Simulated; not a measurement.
Reactions of `[F][Hf]([F])([Cl])[Cl]`.

Gas-phase electronic energies from the program, PBE0-D4/def2-TZVP geometries. CBS: MP2 limit from def2 TZ/QZ plus the TZ coupled-cluster correction, frozen cores. This one scheme is used for every species. DFT in def2-TZVPP. Elements past krypton have def2 core potentials. For Ga, Ge, Hf, Sn outer-core shells are correlated without core-valence functions, which leaves a few kJ/mol of doubt a bond. Scalar relativity is left out up to krypton. One conformer a species, not always the lowest.

```csv
reaction,CCSD(T)/CBS(def2) (kJ/mol)
`[F][Hf]([F])([Cl])[Cl]` + `C[N](C)[Hf]([NH2])([NH2])[F]` → `C[N](C)[Hf]([F])([Cl])[Cl]` + `[NH2][Hf]([NH2])([F])[F]`,?
`[F][Hf]([F])([Cl])[Cl]` + `O[Si]([SiH3])([SiH3])Cl` → `[OH][Hf]([F])([Cl])[Cl]` + `F[Si]([SiH3])([SiH3])Cl`,-1
`[F][Hf]([F])([Cl])[Cl]` + `C[N](C)[SnH]([OH])[F]` → `C[N](C)[Hf]([F])([Cl])[Cl]` + `[OH][SnH]([F])[F]`,34
`[F][Hf]([F])([Cl])[Cl]` + styrene → `[F][Hf]([F])([Cl])[c]1ccccc1` + `C=CCl`,234
`[F][Hf]([F])([Cl])[Cl]` + `NB(N)S` → `[F][Hf]([F])([SH])[Cl]` + `NB(N)Cl`,32
`[F][Hf]([F])([Cl])[Cl]` + `N[SiH](F)Cl` → `[NH2][Hf]([F])([Cl])[Cl]` + `F[SiH](F)Cl`,23
`[F][Hf]([F])([Cl])[Cl]` + `CC(C)[NH][Ge]([Cl])([Cl])[Cl]` → `CC(C)[NH][Hf]([F])([Cl])[Cl]` + `[F][Ge]([Cl])([Cl])[Cl]`,?
`[F][Hf]([F])([Cl])[Cl]` + `C[N](C)[Ga]([OH])[Cl]` → `[F][Hf]([Cl])([Cl])[Cl]` + `C[N](C)[Ga]([OH])[F]`,54
```

Task: Fill in the missing values. (An estimate is asked.)

Result: Computed: `[F][Hf]([F])([Cl])[Cl]` + `C[N](C)[Hf]([NH2])([NH2])[F]` → `C[N](C)[Hf]([F])([Cl])[Cl]` + `[NH2][Hf]([NH2])([F])[F]`: -23.3 kJ/mol; `[F][Hf]([F])([Cl])[Cl]` + `CC(C)[NH][Ge]([Cl])([Cl])[Cl]` → `CC(C)[NH][Hf]([F])([Cl])[Cl]` + `[F][Ge]([Cl])([Cl])[Cl]`: +69.3 kJ/mol.

Largest T1 diagnostic: 0.016, for `[F][Hf]([F])([SH])[Cl]`.

Wall-clock times of runs on species here (5 to 17 atoms): PBE0-D4/def2-TZVPP single point (24 runs), 0.6 to 20 s each on 2 to 5 threads, plus one NVIDIA H100 GPU for 9 of the runs; PBE0-D4/def2-TZVP vibrational analysis (20 runs), 15 s to 6.7 min each on 2 to 5 threads, plus one NVIDIA H100 GPU for 7 of the runs. They ran on various AMD EPYC, Arm Neoverse and Intel Xeon processors (where recorded). Some hosts and some GPUs were shared with other jobs. The program was a development build.
